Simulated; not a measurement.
Input (RI-MP2/aug-cc-pV(T+d)Z): A basis named .json is the Basis Set Exchange file of that set.

Input:
```yaml
crystal:
  periodic: [false, false, false]
  atoms:
    - {symbol: Si, position_ang: [-0.01469801, -0.50408292, -0.01115471]}
    - {symbol: O, position_ang: [-0.14847962, 1.01906834, 0.01640263]}
    - {symbol: H, position_ang: [1.39360918, -1.09538579, 0.02494486]}
basis:
  gaussian:
    orbitals: aug-cc-pV_T+d_Z.json
    fitting: {mean_field: def2-universal-jkfit, correlation: aug-cc-pVTZ-RIFIT.json}
total_charge: 1
magnetization: {spin_polarized: false}
correlation: {method: mp2, electrons: outside_noble_gas}
```

Output:

```
WARN dft: RAYON_NUM_THREADS=1 ignored (pool sized by the plan → 1); use --threads N
Functional definition: HF
integrals: 0.04 GiB planned
223 factors; integrals over basis functions are off by at most 1.2e0 eV
299 factors; integrals over basis functions are off by at most 7.1e-1 eV
mean field: 0.16 GiB planned
mean field evaluation 1: about -9890.0005 eV, gradient 8.8e1 eV
mean field evaluation 2: about -9849.4790 eV, gradient 1.5e2 eV
mean field evaluation 4: about -9905.1557 eV, gradient 2.3e0 eV
mean field evaluation 8: about -9905.2192 eV, gradient 1.1e-1 eV
mean field evaluation 16: about -9889.9986 eV, gradient 8.8e1 eV
mean field -9905.21945873 eV, -364.0101011095 hartree, gradient 1.2e-6 eV, S^2 0.000000; 0 other end points of the search recorded, 0 dependent functions left out; unrestricted orbitals would lower it
mean field evaluation 32: about -9906.3965 eV, gradient 5.6e-1 eV
unrestricted determinant -9906.40426048 eV, -364.0536417706 hartree, S^2 0.8587
6 core orbitals not correlated
reference -9905.21945873 eV, -364.0101011095 hartree; 5, 5 occupied and 113, 113 virtual orbitals, 299 factors
second order -9.87061718 eV of doubles, -0.00000000 eV of singles
Total energy: -9915.09007591 eV, -364.3728396002 hartree
```
